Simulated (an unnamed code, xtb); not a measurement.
Relative energy of two isomers of C7H7NS

Structure X is `CCc1sccc1C#N`, a singlet and structure Y is `Cc1cc2sccc2[nH]1`, a singlet. Both are isolated molecules in the gas phase, relaxed with r2SCAN-D4/def2-SVP; the shapes shown needn't be the lowest conformers.

X (Å):

```xyz
16

C    -1.7782    2.2187    1.7657
C    -1.5354    0.7157    1.5820
C    -0.5189    0.4175    0.5250
C     1.5872    0.0416   -0.7759
C     0.4872    0.0957   -1.5901
C    -0.7213    0.3152   -0.8495
C    -2.0167    0.4237   -1.4282
N    -3.0872    0.5191   -1.8822
S     1.1600    0.2538    0.8838
H    -0.8511    2.7355    2.0585
H    -2.1407    2.6724    0.8307
H    -2.5332    2.3954    2.5469
H    -2.4788    0.2206    1.2958
H    -1.2190    0.2645    2.5369
H     2.6273   -0.1221   -1.0573
H     0.5190   -0.0190   -2.6745
```

Y (Å):

```yaml
atoms:
  - { symbol: C, position_ang: [-2.3290, 1.8316, 2.4555] }
  - { symbol: C, position_ang: [-1.1743, 1.0994, 1.8659] }
  - { symbol: C, position_ang: [-0.8439, 0.8769, 0.5338] }
  - { symbol: C, position_ang: [0.3601, 0.1195, 0.5425] }
  - { symbol: C, position_ang: [2.4523, -1.1943, 0.8141] }
  - { symbol: C, position_ang: [1.9298, -0.8515, 2.0416] }
  - { symbol: C, position_ang: [0.7340, -0.1014, 1.8770] }
  - { symbol: N, position_ang: [-0.2149, 0.5044, 2.6677] }
  - { symbol: S, position_ang: [1.5064, -0.6124, -0.5312] }
  - { symbol: H, position_ang: [-2.9545, 1.1779, 3.0887] }
  - { symbol: H, position_ang: [-2.9684, 2.2305, 1.6565] }
  - { symbol: H, position_ang: [-2.0046, 2.6827, 3.0799] }
  - { symbol: H, position_ang: [-1.4175, 1.2286, -0.3218] }
  - { symbol: H, position_ang: [3.3582, -1.7669, 0.6145] }
  - { symbol: H, position_ang: [2.3902, -1.1308, 2.9910] }
  - { symbol: H, position_ang: [-0.2220, 0.5192, 3.6793] }
```

Runs give these differences E(Y) − E(X): GFN2-xTB −118.27 kJ/mol; HF/STO-3G −0.93 kJ/mol (at GFN2-xTB geometries); r2SCAN-D4/def2-SVP//GFN2-xTB −50.01 kJ/mol.

Question: Estimate E(Y) − E(X) at the level CCSD(T)/def2-SVP + ΔMP2/def2-TZVPP.

Answer: Too close to call at this level: CCSD(T)/def2-SVP + ΔMP2/def2-TZVPP gives E(Y) − E(X) = +0.23 kJ/mol.

Level by level:

```csv
level,geometry,E(Y) − E(X) (kJ/mol),departure from the last row (kJ/mol),"job, with rough time for the two"
GFN2-xTB,GFN2-xTB,−118.27,−118.50,optimisation
HF/STO-3G,GFN2-xTB,−0.93,−1.16,"single point, 0.6 s"
r2SCAN-D4/def2-SVP//GFN2-xTB,GFN2-xTB,−50.01,−50.24,"single point, 5.8 s"
r2SCAN-D4/def2-SVP,r2SCAN-D4/def2-SVP,−48.48,−48.71,"optimisation, 50 s"
HF/def2-SVP,r2SCAN-D4/def2-SVP,+5.86,+5.63,part of the CCSD(T) run
MP2/def2-SVP,r2SCAN-D4/def2-SVP,−1.19,−1.42,part of the CCSD(T) run
CCSD(T)/def2-SVP,r2SCAN-D4/def2-SVP,+5.81,+5.58,single point
CCSD(T)/def2-SVP + ΔMP2/def2-TZVPP,r2SCAN-D4/def2-SVP,+0.23,,"single point, 3.2 min"
```

As drawn, Y has 2 C∷C, 2 C∷N, 1 N–H in place of 2 C–C, 1 C≡N, 1 C–H (∷ is an aromatic bond). Structure X has a 5-membered ring (with an aromatic ring), Y 2 5-membered rings (with an aromatic ring).

The largest departure from CCSD(T)/def2-SVP + ΔMP2/def2-TZVPP is that of GFN2-xTB, 118.50 kJ/mol. The last row adds to CCSD(T) the change of the MP2 difference between the two basis sets, here −5.58 kJ/mol.

With thermal terms from frequencies at re-optimised GFN2-xTB minima (ideal gas, soft modes damped towards free rotors, one conformer each, 298.15 K, 1 atm): on the last row, ΔE + ΔZPE = +4.59, ΔH = +1.60, ΔG = +9.42 kJ/mol.

The correlated steps freeze 13 core orbitals. Programs: unnamed code, xtb 6.7.1; the last row on 4 threads of Arm Neoverse V1 on a shared host.

Wall time of the runs with 16 atoms in the input: unnamed code (10 runs), 0.3 to 75 s each. They ran on 4 threads of Arm Neoverse V1. The machines were shared with other jobs. The unnamed code was a development build.
